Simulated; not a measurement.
Cartesian coordinates in Å:
```
C 0.425 1.764 0.596
O 0.582 0.370 0.449
Si -0.272 -0.562 -0.575
N -0.029 -2.157 -0.089
F -1.793 -0.060 -0.496
H -0.624 2.036 0.747
H 0.805 2.299 -0.281
H 0.999 2.079 1.468
H 0.096 -0.409 -1.998
H -0.205 -2.935 -0.701
H 0.015 -2.425 0.880
```

The species carries charge 0 and has multiplicity 1.

(1) List the ωB97M-V/def2-TZVPP orbital energies in eV (the Gaussian-basis code of the program). (Estimate.)

Answers

(1) The calculation gave: Occupied: -1807.90, -676.97, -526.07, -394.18, -282.76, -148.78, -102.93, -102.89, -102.87, -35.56, -31.22, -26.65, -22.05, -18.10, -16.73, -16.02, -15.89, -15.48, -14.75, -14.59, -14.19, -12.60, -11.49, -10.87, -10.35. Lowest empty: 2.39, 2.93, 3.45, 3.88, 4.08, 4.78, 4.93, 5.30.

Wall times of runs on this molecule (11 atoms): B97M-V/def2-TZVPP single point, 4.2 s; wB97M-V/def2-TZVPP single point, 6 s. They ran on 4 threads (processor not recorded). The program was a development build.
